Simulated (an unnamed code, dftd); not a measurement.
Species: C3H5N, charge 0, singlet. C3H5N (propa-1,2-dien-1-amine, SMILES C(=C=C)N).
B3LYP-D3(BJ)/def2-TZVP minimum from the unnamed code:
```xyz
9

C      1.9207    -0.0397     0.1128
C      0.6376    -0.2306    -0.0044
C     -0.6455    -0.4187    -0.1694
N     -1.6558     0.5509    -0.0384
H      2.5235     0.3267    -0.7142
H      2.4486    -0.2386     1.0415
H     -0.9992    -1.3891    -0.5034
H     -2.5059     0.1910     0.3714
H     -1.3532     1.3877     0.4396
```
Charge 0, spin multiplicity 1.

Quantity: enthalpy of formation at 298 K (by atomisation, with harmonic B3LYP-D3(BJ) thermal terms and the atoms' measured values of the G2/97 table; no spin-orbit terms), in kcal/mol. Open shells are spin-unrestricted; no spin-orbit coupling. Correlated methods leave the cores frozen. Rows without X2C or -DK are non-relativistic. CBS(X,Y): correlation extrapolated as X^-3, Hartree-Fock from the larger set. A bracket is a step between two methods taken in the basis named. The functionals are non-relativistic, so their misses hold any scalar relativity. 'core' is core correlation in cc-pwCVTZ, 'X2C' scalar relativity in cc-pVTZ-DK, both at CCSD(T). Where a partner has so few electrons that a lower coupled-cluster level is exact, that level stands in.

```json
[
 {"level": "B3LYP/def2-TZVPD", "program": "unnamed code", "enthalpy of formation at 298 K (kcal/mol)": "50.1", "difference against the last row": "-0.2"},
 {"level": "PBE0-D4/def2-TZVPD", "program": "unnamed code + dftd4", "enthalpy of formation at 298 K (kcal/mol)": "41.7", "difference against the last row": "-8.6"},
 {"level": "MP2/cc-pVTZ", "program": "unnamed code", "enthalpy of formation at 298 K (kcal/mol)": "64.2", "difference against the last row": "13.9"},
 {"level": "CCSD(T)/cc-pVDZ", "program": "unnamed code", "enthalpy of formation at 298 K (kcal/mol)": "127.9", "difference against the last row": "77.6"},
 {"level": "CCSDT(Q)/cc-pVDZ", "program": "unnamed code", "enthalpy of formation at 298 K (kcal/mol)": "127.0", "difference against the last row": "76.7"},
 {"level": "CCSD(T)/CBS(cc-pVTZ,cc-pVQZ) + [CCSDT(Q) - CCSD(T)]/cc-pVDZ + core + X2C", "program": "unnamed code", "enthalpy of formation at 298 K (kcal/mol)": "50.3", "difference against the last row": "0.0"}
]
```
